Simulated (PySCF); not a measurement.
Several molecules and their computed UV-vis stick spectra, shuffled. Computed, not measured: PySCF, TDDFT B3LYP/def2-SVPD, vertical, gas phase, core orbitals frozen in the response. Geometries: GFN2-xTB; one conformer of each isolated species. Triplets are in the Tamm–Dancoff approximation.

A. `N#Cc1ccc(C=O)cc1`
B. `CC1=C(C(F)(F)F)N=NS1`
C. `O=C1[SiH2]O[SiH2][C@H]1F`

Lowest singlet levels (six at most, fewer where fewer were computed) with oscillator strengths:

1. 312 nm (f 0.001); 233 nm (f 0.001); 219 nm (f 0.099); 217 nm (f 0.003); 203 nm (f 0.001); 199 nm (f 0.057); T1 3.31 eV
2. 359 nm (f 0.000); 270 nm (f 0.026); 256 nm (f 0.453); 229 nm (f 0.000); 217 nm (f 0.000); 207 nm (f 0.001); T1 3.00 eV
3. 406 nm (f 0.002); 233 nm (f 0.012); 229 nm (f 0.022); 213 nm (f 0.010); 204 nm (f 0.042); 203 nm (f 0.003); T1 2.44 eV

Question: Which spectrum belongs to which structure?

Answer: 1 = B, 2 = A, 3 = C.
- A: S1 at 3.45 eV, HOMO→LUMO (95%); Löwdin shares by element: HOMO oxygen 63%, carbon 24% or more, hydrogen 9% or more; LUMO carbon 41% or more, oxygen 16% (atoms not listed hold the other 44%); HOMO -7.86 and LUMO -3.06 eV; point group Cs, 3 of its 6 listed states under f = 0.0005.
- B: S1 at 3.97 eV, HOMO→LUMO (99%); Löwdin shares by element: HOMO nitrogen 74%, sulfur 14%, carbon 7% or more; LUMO nitrogen 34%, sulfur 26%, carbon 24% or more (atoms not listed hold the other 17%); HOMO -7.59 and LUMO -2.30 eV.
- C: S1 at 3.06 eV, HOMO→LUMO (98%); Löwdin shares by element: HOMO oxygen 46% or more, carbon 28%, silicon 10% or more (atoms not listed hold the other 16%); LUMO carbon 40%, oxygen 32% or more, silicon 7% or more (atoms not listed hold the other 21%); HOMO -6.87 and LUMO -2.23 eV.

Time and hardware: 3 timed runs behind this (TDDFT B3LYP/def2-SVPD; inputs of 12 to 15 atoms) took 35 s to 2.3 min of wall time each, on one thread of Arm Neoverse V2 (where recorded). Some hosts were shared, so the times are rough.
